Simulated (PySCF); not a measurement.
In(H)2(Me)(PH3) (CH8InP), SMILES P.[CH3][InH2] (of its parts, which are bonded in the computed structure), neutral, multiplicity 1.

The structure is a stationary point at B3LYP-D3(BJ)/def2-SVP. The structure was generated by enumeration; whether it is a known compound was not checked. The def2 effective core potentials stand for the cores of In; spin–orbit coupling is left out.

Two levels are set side by side: PBE/def2-TZVP (PySCF) and HF/def2-TZVP (PySCF). Same geometry, gas phase. Differences are taken from unrounded values.

| quantity | HF |
|---|---|
| orbital gap (eV) | 11.56 |
| highest occupied level (eV) | -9.71 |
| lowest empty level (eV) | 1.85 |
| dipole moment (D) | 3.41 |
| mean polarisability (bohr³) | 77.5 |

Q: What does PBE give, and how far is it from HF? (The exact figures need the calculation; the answer reports its results.)

A: 
```
quantity                       PBE  PBE minus HF
---------------------------  -----  ------------
orbital gap (eV)              4.80         -6.76
highest occupied level (eV)  -5.93          3.78
lowest empty level (eV)      -1.13         -2.98
dipole moment (D)             3.25         -0.17
mean polarisability (bohr³)   87.4           9.8
```

Without exact exchange PBE keeps part of each electron's self-repulsion, which lifts occupied levels and narrows the gap. PBE's more diffuse valence density responds more strongly to a field. Differences between two approximate levels are no errors against the true value.

Rough cost on one machine, each run with all the roots and properties that it gave: HF against PBE about 1/5.
